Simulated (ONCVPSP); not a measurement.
# Building the ONCV potential for chromium (Cr) (BLYP, fully relativistic).

Input for ONCVPSP 4.0.1:

```
# ATOM AND REFERENCE CONFIGURATION
# atsym  z   nc   nv     iexc    psfile
  Cr 24.00    3    4  -106131      upf
#
#   n    l    f
    1    0    2.00
    2    0    2.00
    2    1    6.00
    3    0    2.00
    3    1    6.00
    3    2    5.00
    4    0    1.00
#
# PSEUDOPOTENTIAL AND OPTIMIZATION
# lmax
    2
#
#   l,   rc,      ep,       ncon, nbas, qcut
    0    1.20    0.00    3    5   11.70
    1    1.20    0.00    4    7   10.10
    2    1.50    0.00    5    9   11.70
#
# LOCAL POTENTIAL
# lloc, lpopt,  rc(5),   dvloc0
    4    2    0.85    0.00
#
# VANDERBILT-KLEINMAN-BYLANDER PROJECTORs
# l, nproj, debl
    0    3    2.70
    1    2    2.70
    2    3    3.40
#
# MODEL CORE CHARGE
# icmod, fcfact, rcfact
    3    5.50    1.35
#
# LOG DERIVATIVE ANALYSIS
# epsh1, epsh2, depsh
   -4.00    5.00    0.02
#
# OUTPUT GRID
# rlmax, drl
    6.00    0.01
#
# TEST CONFIGURATIONS
# ncnf
    4
# nvcnf
#   n    l    f
    4
    3    0    2.00
    3    1    6.00
    3    2    5.00
    4    0    0.00
#
    4
    3    0    2.00
    3    1    6.00
    3    2    4.00
    4    0    0.00
#
    4
    3    0    2.00
    3    1    6.00
    3    2    3.00
    4    0    0.00
#
    4
    3    0    2.00
    3    1    6.00
    3    2    4.00
    4    0    1.00
#
```

Command:

```bash
oncvpspr.x < Cr.dat > Cr.out
```

Resulting log (shortened: citation, most of the input echo, consistency checks and plot data are left out):

```
ONCVPSP  (Optimized Norm-Conservinng Vanderbilt PSeudopotential)
relativistic version 4.0.1

#   n    l    f        energy (Ha)
    1    0    2.00    -2.1615924D+02
    2    0    2.00    -2.4512654D+01
    2    1    6.00    -2.0503281D+01    -2.0821483D+01
    3    0    2.00    -2.7100350D+00
    3    1    6.00    -1.6512595D+00    -1.6888609D+00
    3    2    5.00    -1.0348618D-01    -1.0633279D-01
    4    0    1.00    -1.4606795D-01

Reference configufation results
  iterations    43
  all-electron total energy (Ha)   -1.05083913D+03

Begin loop to  construct optimized pseudo wave functions
and semi-local pseudopoentials for all angular momenta

   Wellstate for l =  0  n =  5 kap= -1
     eigenvalue =   2.5539
     asymptotic potential =   3.0539
     half-point radius =  2.5799

Calculating optimized projector #   1

 for l=   0

    Fraction of norm inside rc  0.827486
    Optimizing pswf for qcut=  11.68 a_B^-1,  ecut=  68.25 Ha
    Residual kinetic energy error=  9.16D-06 Ha

    Energy error per electron        Cutoff
         Ha          eV             Ha
         0.01000     0.27211       24.20
         0.00100     0.02721       31.06
         0.00010     0.00272       39.83
         0.00001     0.00027       63.34

Calculating optimized projector #   2

 for l=   0

    Fraction of norm inside rc  0.027024
    Optimizing pswf for qcut=  11.68 a_B^-1,  ecut=  68.25 Ha
    Residual kinetic energy error=  2.80D-07 Ha

    Energy error per electron        Cutoff
         Ha          eV             Ha
         0.01000     0.27211       15.38
         0.00100     0.02721       27.98
         0.00010     0.00272       37.17
         0.00001     0.00027       44.89

Calculating optimized projector #   3

 for l=   0

    Fraction of norm inside rc  0.057209
    Optimizing pswf for qcut=  11.68 a_B^-1,  ecut=  68.25 Ha
    Residual kinetic energy error=  9.01D-07 Ha

    Energy error per electron        Cutoff
         Ha          eV             Ha
         0.01000     0.27211       26.38
         0.00100     0.02721       37.95
         0.00010     0.00272       47.85
         0.00001     0.00027       56.83

   Wellstate for l =  1  n =  5 kap= -2
     eigenvalue =   1.0487
     asymptotic potential =   1.5487
     half-point radius =  4.3766

Calculating optimized projector #   1

 for l=   1

    Fraction of norm inside rc  0.760257
    Optimizing pswf for qcut=  10.08 a_B^-1,  ecut=  50.84 Ha
    Residual kinetic energy error=  1.93D-06 Ha

    Energy error per electron        Cutoff
         Ha          eV             Ha
         0.01000     0.27211       19.77
         0.00100     0.02721       25.33
         0.00010     0.00272       29.62
         0.00001     0.00027       41.87

Calculating optimized projector #   2

 for l=   1

    Fraction of norm inside rc  0.040177
    Optimizing pswf for qcut=  10.08 a_B^-1,  ecut=  50.84 Ha
    Residual kinetic energy error=  1.71D-06 Ha

    Energy error per electron        Cutoff
         Ha          eV             Ha
         0.01000     0.27211       15.64
         0.00100     0.02721       21.67
         0.00010     0.00272       26.89
         0.00001     0.00027       39.92

   Wellstate for l =  1  n =  5 kap=  1
     eigenvalue =   1.0111

Calculating optimized projector #   1

 for l=   1

    Fraction of norm inside rc  0.767845
    Optimizing pswf for qcut=  10.08 a_B^-1,  ecut=  50.84 Ha
    Residual kinetic energy error=  1.60D-06 Ha

    Energy error per electron        Cutoff
         Ha          eV             Ha
         0.01000     0.27211       20.29
         0.00100     0.02721       25.97
         0.00010     0.00272       30.35
         0.00001     0.00027       35.65

Calculating optimized projector #   2

 for l=   1

    Fraction of norm inside rc  0.039807
    Optimizing pswf for qcut=  10.08 a_B^-1,  ecut=  50.84 Ha
    Residual kinetic energy error=  1.58D-06 Ha

    Energy error per electron        Cutoff
         Ha          eV             Ha
         0.01000     0.27211       15.93
         0.00100     0.02721       22.14
         0.00010     0.00272       27.47
         0.00001     0.00027       34.60

   Wellstate for l =  2  n =  5 kap= -3
     eigenvalue =   3.2965
     asymptotic potential =   3.7965
     half-point radius =  2.8219

   Wellstate for l =  2  n =  6 kap= -3
     eigenvalue =   6.6965
     asymptotic potential =   7.1965
     half-point radius =  2.6774

Calculating optimized projector #   1

 for l=   2

    Fraction of norm inside rc  0.614758
    Optimizing pswf for qcut=  11.70 a_B^-1,  ecut=  68.50 Ha
    Residual kinetic energy error=  8.45D-06 Ha

    Energy error per electron        Cutoff
         Ha          eV             Ha
         0.01000     0.27211       39.91
         0.00100     0.02721       48.99
         0.00010     0.00272       56.39
         0.00001     0.00027       65.55

Calculating optimized projector #   2

 for l=   2

    Fraction of norm inside rc  0.145715
    Optimizing pswf for qcut=  11.70 a_B^-1,  ecut=  68.50 Ha
    Residual kinetic energy error=  1.00D-05 Ha

    Energy error per electron        Cutoff
         Ha          eV             Ha
         0.01000     0.27211       44.44
         0.00100     0.02721       54.33
         0.00010     0.00272       61.80
         0.00001     0.00027       69.94

Calculating optimized projector #   3

 for l=   2

    Fraction of norm inside rc  0.138153
    Optimizing pswf for qcut=  11.70 a_B^-1,  ecut=  68.50 Ha
    Residual kinetic energy error=  9.17D-05 Ha

    Energy error per electron        Cutoff
         Ha          eV             Ha
         0.01000     0.27211       50.57
         0.00100     0.02721       60.49
         0.00010     0.00272       68.70
         0.00001     0.00027      119.59

   Wellstate for l =  2  n =  5 kap=  2
     eigenvalue =   3.2937

   Wellstate for l =  2  n =  6 kap=  2
     eigenvalue =   6.6950

Calculating optimized projector #   1

 for l=   2

    Fraction of norm inside rc  0.618989
    Optimizing pswf for qcut=  11.70 a_B^-1,  ecut=  68.50 Ha
    Residual kinetic energy error=  7.40D-06 Ha

    Energy error per electron        Cutoff
         Ha          eV             Ha
         0.01000     0.27211       40.00
         0.00100     0.02721       49.06
         0.00010     0.00272       56.41
         0.00001     0.00027       64.98

Calculating optimized projector #   2

 for l=   2

    Fraction of norm inside rc  0.146149
    Optimizing pswf for qcut=  11.70 a_B^-1,  ecut=  68.50 Ha
    Residual kinetic energy error=  1.02D-05 Ha

    Energy error per electron        Cutoff
         Ha          eV             Ha
         0.01000     0.27211       44.49
         0.00100     0.02721       54.38
         0.00010     0.00272       61.83
         0.00001     0.00027       70.02

Calculating optimized projector #   3

 for l=   2

    Fraction of norm inside rc  0.138403
    Optimizing pswf for qcut=  11.70 a_B^-1,  ecut=  68.50 Ha
    Residual kinetic energy error=  9.30D-05 Ha

    Energy error per electron        Cutoff
         Ha          eV             Ha
         0.01000     0.27211       50.63
         0.00100     0.02721       60.54
         0.00010     0.00272       68.76
         0.00001     0.00027      120.10

Construct Vanderbilt / Kleinmman-Bylander projectors

B matrix Hermiticity error, ll=  0  kap= -1
   1   2    1.9325D-04
   1   3   -6.2076D-04
   2   3    8.4026D-05

  Orthonormal projector coefficients  3.7651E+01  1.1262E+01  3.0974E+00

B matrix Hermiticity error, ll=  1  kap= -2
   1   2   -2.3230D-04

  Orthonormal projector coefficients  3.1645E+00  9.1770E-01

B matrix Hermiticity error, ll=  1  kap=  1
   1   2   -2.3653D-04

  Orthonormal projector coefficients  3.0363E+00  8.8963E-01

B matrix Hermiticity error, ll=  2  kap= -3
   1   2   -2.2452D-04
   1   3    1.9347D-04
   2   3    2.5038D-04

  Orthonormal projector coefficients -1.0808E+01 -4.3267E+00 -9.2907E-01

B matrix Hermiticity error, ll=  2  kap=  2
   1   2   -2.2583D-04
   1   3    1.9532D-04
   2   3    2.5112D-04

  Orthonormal projector coefficients -1.0824E+01 -4.3312E+00 -9.3018E-01

 Orthonormal scalar projector coefficients, l =  1
  3.1212E+00  9.0873E-01  1.7961E-04  9.6491E-06

 Orthonormal spin-orbit projector coefficients, l =  1
  1.1392E-01 -1.8089E-02  9.3634E-03 -1.0190E-03

 Orthonormal scalar projector coefficients, l =  2
 -1.0815E+01 -4.3285E+00 -9.2952E-01 -6.3293E-07 -5.7429E-08 -1.4923E-08

 Orthonormal spin-orbit projector coefficients, l =  2
  1.0006E-02 -5.4054E-03  3.5430E-03  2.1840E-04 -2.0679E-05 -8.0806E-06

Model core correction analysis
  based on d2Exc/dn_idn_j

d2excae - all-electron derivatives

   -3.125990D-02   -2.855438D-02   -1.764476D-02   -1.572720D-03
   -2.855446D-02   -2.703149D-02   -1.748684D-02   -1.951381D-03
   -1.764492D-02   -1.748693D-02   -1.561623D-02   -7.414057D-03
   -1.572686D-03   -1.951270D-03   -7.412113D-03   -2.251453D-02

d2excps - pseudofunction derivatives with no core correction

   -4.253816D-02   -3.900300D-02   -2.530925D-02   -2.256708D-03
   -3.900333D-02   -3.685105D-02   -2.520042D-02   -2.716751D-03
   -2.530977D-02   -2.520073D-02   -2.153698D-02   -9.305295D-03
   -2.256591D-03   -2.716477D-03   -9.302313D-03   -2.693291D-02

rms 2nd derivative error    6.811321E-03

rmatch, rhocmatch    0.4681   26.9683

Teter function model core charge with specified parameters

d2excps - pseudofunction derivatives with core correction

   -3.812026D-02   -3.617558D-02   -2.442909D-02   -1.971011D-03
   -3.617569D-02   -3.483250D-02   -2.449130D-02   -2.526916D-03
   -2.442944D-02   -2.449156D-02   -2.123484D-02   -9.242964D-03
   -1.970903D-03   -2.526627D-03   -9.239980D-03   -2.691414D-02

rms 2nd derivative error    5.436341E-03

Pseudoatom total energy  -86.574822

Diagnostic tests using Vanderbilt-Kleinman-Bylander pseudopotentials
  relativistic with J = L +/- 1/2 projectors

   l  kap   rcore       rmatch      e in        delta e    norm test   slope test

   0  -1   1.2046404   1.2412159  -2.7100350   0.0000053   1.0001501   1.0001660
   0  -1   1.2046404   1.2412159  -0.1460680   0.0000054   1.0000991   1.0000630
   0  -1   1.2046404   1.2412159   2.5539320   0.0003136   1.0003647   1.0003647

   1  -2   1.2046404   1.2412159  -1.6512595  -0.0000177   1.0001235   1.0001588
   1   1   1.2046404   1.2412159  -1.6888609  -0.0000004   1.0001310   1.0001381
   1  -2   1.2046404   1.2412159   1.0487405   0.0000255   1.0003321   1.0003321
   1   1   1.2046404   1.2412159   1.0448686   0.0000288   1.0003334   1.0003334

   2  -3   1.5030821   1.5487190  -0.1034862  -0.0000071   1.0000683   1.0000805
   2   2   1.5030821   1.5487190  -0.1063328   0.0000032   1.0000777   1.0000360
   2  -3   1.5030821   1.5487190   3.2965138   0.0000732   1.0002050   1.0002050
   2   2   1.5030821   1.5487190   3.2949526   0.0000788   1.0002053   1.0002053
   2  -3   1.5030821   1.5487190   6.6965138  -0.0000054   1.0004555   1.0004555
   2   2   1.5030821   1.5487190   6.6948763  -0.0000040   1.0004550   1.0004550

Diagnostic tests using Vanderbilt-Kleinman-Bylander pseudopotentials
  relativistic with scalar and spin-orbit non-local projectors

   l  kap   rcore       rmatch      e in        delta e    norm test   slope test

   0  -1   1.2046404   1.2412159  -2.7100350   0.0000053   1.0001501   1.0001660
   0  -1   1.2046404   1.2412159  -0.1460680   0.0000054   1.0000991   1.0000630
   0  -1   1.2046404   1.2412159   2.5539320   0.0003136   1.0003647   1.0003647

   1  -2   1.2046404   1.2412159  -1.6512595  -0.0000598   1.0001264   1.0001370
   1   1   1.2046404   1.2412159  -1.6888609  -0.0000428   1.0001340   1.0001171
   1  -2   1.2046404   1.2412159   1.0487405  -0.0000096   1.0003256   1.0003256
   1   1   1.2046404   1.2412159   1.0448686  -0.0000048   1.0003268   1.0003268

   2  -3   1.5030821   1.5487190  -0.1034862  -0.0000069   1.0000684   1.0000814
   2   2   1.5030821   1.5487190  -0.1063328   0.0000033   1.0000777   1.0000362
   2  -3   1.5030821   1.5487190   3.2965138   0.0000734   1.0002049   1.0002049
   2   2   1.5030821   1.5487190   3.2949526   0.0000787   1.0002053   1.0002053
   2  -3   1.5030821   1.5487190   6.6965138  -0.0000050   1.0004555   1.0004555
   2   2   1.5030821   1.5487190   6.6948763  -0.0000040   1.0004550   1.0004550

Ghost test for J = L + 1/2

 Testing for bound ghosts
   n   l    E NL Schr. Eq   E Basis Diag.   E Cutoff

   1   0       -2.710030       -2.709970     87.64
   2   0       -0.146063        0.167568     87.64

   2   1       -1.651277       -1.650784    153.39

   3   2       -0.103493       -0.092715    245.18

 Testing for highly-localized positive-energy ghosts
       l    <radius>/rc     E Basis Diag.   E Cutoff

Ghost test for J = L - 1/2

 Testing for bound ghosts
   n   l    E NL Schr. Eq   E Basis Diag.   E Cutoff

   1   0       -2.710030       -2.709970     87.64
   2   0       -0.146063        0.167568     87.64

   2   1       -1.688861       -1.688420    153.39

   3   2       -0.106330       -0.095840    245.18

 Testing for highly-localized positive-energy ghosts
       l    <radius>/rc     E Basis Diag.   E Cutoff

Test configuration 0

   n   l kap    f        eae           eps        diff
   1   0  -1  2.0000 -216.15924173
   2   0  -1  2.0000  -24.51265429
   2   1  -2  4.0000  -20.50328067
   2   1   1  2.0000  -20.82148289
   3   0  -1  2.0000   -2.71003503   -2.71002972    5.31E-06
   3   1  -2  4.0000   -1.65125948   -1.65127717   -1.77E-05
   3   1   1  2.0000   -1.68886092   -1.68886128   -3.65E-07
   3   2  -3  3.0000   -0.10348618   -0.10349326   -7.08E-06
   3   2   2  2.0000   -0.10633279   -0.10632955    3.25E-06
   4   0  -1  1.0000   -0.14606795   -0.14606254    5.42E-06

    Total energies and differences
      AE_ref= -1.05083913E+03  AE_tst= -1.05083913E+03  dif=  0.00E+00
      PS_ref= -8.65748216E+01  PS_tst= -8.65748216E+01  dif=  2.27E-13
      PSP excitation error= -2.27E-13

Test configuration 1

   n   l kap    f        eae           eps        diff
   1   0  -1  2.0000 -216.42291814
   2   0  -1  2.0000  -24.76687853
   2   1  -2  4.0000  -20.75831526
   2   1   1  2.0000  -21.07658420
   3   0  -1  2.0000   -2.97141989   -2.97129057    1.29E-04
   3   1  -2  4.0000   -1.91390900   -1.91369841    2.11E-04
   3   1   1  2.0000   -1.95134101   -1.95112917    2.12E-04
   3   2  -3  3.0000   -0.36347157   -0.36353278   -6.12E-05
   3   2   2  2.0000   -0.36641744   -0.36647340   -5.60E-05
   4   0  -1  0.0000   -0.37211540   -0.37211540    0.00E+00

    Total energies and differences
      AE_ref= -1.05083913E+03  AE_tst= -1.05058296E+03  dif=  2.56E-01
      PS_ref= -8.65748216E+01  PS_tst= -8.63187249E+01  dif=  2.56E-01
      PSP excitation error=  7.30E-05

Test configuration 2

   n   l kap    f        eae           eps        diff
   1   0  -1  2.0000 -216.94646407
   2   0  -1  2.0000  -25.30568564
   2   1  -2  4.0000  -21.29561113
   2   1   1  2.0000  -21.61376397
   3   0  -1  2.0000   -3.48996513   -3.49005475   -8.96E-05
   3   1  -2  4.0000   -2.42589704   -2.42601976   -1.23E-04
   3   1   1  2.0000   -2.46410124   -2.46419893   -9.77E-05
   3   2  -3  2.4000   -0.83917394   -0.83891803    2.56E-04
   3   2   2  1.6000   -0.84265876   -0.84238610    2.73E-04
   4   0  -1  0.0000   -0.69464935   -0.69464935    0.00E+00

    Total energies and differences
      AE_ref= -1.05083913E+03  AE_tst= -1.04999175E+03  dif=  8.47E-01
      PS_ref= -8.65748216E+01  PS_tst= -8.57275161E+01  dif=  8.47E-01
      PSP excitation error=  7.38E-05

Test configuration 3

psatom_r: WARNING lschvkbb convergence error n,l,kap,iter=   3   2  -3

ea(ii),et,emin,emax -1.034933E-01 -1.138426E-01 -1.138426E-01 -1.138426E-01

psatom_r: WARNING lschvkbb convergence error n,l,kap,iter=   1   0  -1

ea(ii),et,emin,emax -2.728602E+00 -2.455742E+00 -2.455742E+00 -2.455742E+00

psatom_r: WARNING lschvkbb convergence error n,l,kap,iter=   2   1  -2

ea(ii),et,emin,emax -1.669391E+00 -1.502452E+00 -1.502452E+00 -1.502452E+00

psatom_r: WARNING lschvkbb convergence error n,l,kap,iter=   3   2  -3

ea(ii),et,emin,emax -1.034933E-01 -9.314393E-02 -9.314393E-02 -9.314393E-02

psatom_r: WARNING lschvkbb convergence error n,l,kap,iter=   2   0  -1

ea(ii),et,emin,emax -1.549987E-01 -1.394989E-01 -1.394989E-01 -1.394989E-01
run_config_r: WARNING for fully non-local PS atom,
 WARNING no output for configuration 4

Test configuration 4

   n   l kap    f        eae           eps        diff
   1   0  -1  2.0000 -216.59617257
   2   0  -1  2.0000  -24.96466252
   2   1  -2  4.0000  -20.95382173
   2   1   1  2.0000  -21.27190752
   3   0  -1  2.0000   -3.14696404   -3.14689459    6.95E-05
   3   1  -2  4.0000   -2.08312475   -2.08324346   -1.19E-04
   3   1   1  2.0000   -2.12132696   -2.12140391   -7.70E-05
   3   2  -3  2.4000   -0.50400566   -0.50359651    4.09E-04
   3   2   2  1.6000   -0.50737973   -0.50694993    4.30E-04
   4   0  -1  1.0000   -0.42119338   -0.42127443   -8.11E-05

    Total energies and differences
      AE_ref= -1.05083913E+03  AE_tst= -1.05054765E+03  dif=  2.91E-01
      PS_ref= -8.65748216E+01  PS_tst= -8.62834910E+01  dif=  2.91E-01
      PSP excitation error=  1.42E-04
```

The run took about 7.8 s on one core of a shared server CPU.
